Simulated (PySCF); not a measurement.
Isomers of C7H12N2, from PBE0-D3(BJ)/def2-SVP geometry optimisation, gas phase in PySCF. One conformer each, no zero-point energy, no frequencies.

Question: Which isomer lies lowest at this level?
A. `[CH2:1]=[CH:2][C@H:3]1[CH:4]=[N:5][N:6]([CH2:7][CH3:8])[CH2:9]1` with C1–C2–C3–C4 120°, N5–N6–C7–C8 -68°, C2–C3–C4–N5 101°, C4–N5–N6–C7 157°, N5–N6–C9–C3 -26°, C2–C3–C9–N6 -92°: A = 4595, B = 902.1, C = 849.3 MHz, dipole 1.78 D
B. `[H]/[N:9]=[CH:8]/[CH2:7]/[CH:6]=[C:4](\[CH2:3][N:2]=[CH2:1])[CH3:5]` with C1–N2–C3–C4 124°, N2–C3–C4–C5 61°, C4–C6–C7–C8 80°, C6–C7–C8–N9 -116°: A = 1865, B = 1382, C = 877.7 MHz, dipole 1.58 D
C. `CC(C)(C)c1cn[nH]c1`: A = 3115, B = 1179, C = 1053 MHz, dipole 2.26 D
D. `[CH2:1]=[CH:2][N:3]1[CH2:4][CH2:5][CH2:6][N:7]1[CH:8]=[CH2:9]` with C1–C2–N3–C4 -23°, C6–N7–C8–C9 138°, C2–N3–C4–C5 -145°, N3–C4–C5–C6 23°, C4–C5–C6–N7 -37°, C5–C6–N7–C8 -91°: A = 2177, B = 1554, C = 1113 MHz, dipole 2.46 D

Answer: C. That is `CC(C)(C)c1cn[nH]c1`, 37.8 kcal/mol below the next.

```csv
SMILES,mapped SMILES,E (Eh),relative (kcal/mol),relative (kJ/mol),dipole (D)
CC(C)(C)c1cn[nH]c1,[CH3:1][C:2]([CH3:3])([CH3:4])[c:5]1[cH:6][n:7][nH:8][cH:9]1,-382.75166,0.0,0.0,2.26
C=C[C@H]1C=NN(CC)C1,[CH2:1]=[CH:2][C@H:3]1[CH:4]=[N:5][N:6]([CH2:7][CH3:8])[CH2:9]1,-382.69150,37.8,158.0,1.78
[H]/N=C/C/C=C(/C)CN=C,[H]/[N:9]=[CH:8]/[CH2:7]/[CH:6]=[C:4](\[CH2:3][N:2]=[CH2:1])[CH3:5],-382.68374,42.6,178.3,1.58
C=CN1CCCN1C=C,[CH2:1]=[CH:2][N:3]1[CH2:4][CH2:5][CH2:6][N:7]1[CH:8]=[CH2:9],-382.67507,48.1,201.1,2.46
```

As drawn, the lowest has an aromatic ring, an N–H bond and a quaternary carbon, which the highest lacks; the highest has a C=C bond outside aromatic rings, which the lowest lacks.

Cost: 4 timed runs behind this (PBE0-D3(BJ)/def2-SVP geometry optimisation; inputs of 21 atoms) needed 1.8 to 3 min of wall time each, on one thread of Arm Neoverse V2 or Intel Xeon 6975P-C (where recorded). Some hosts were shared with other jobs.
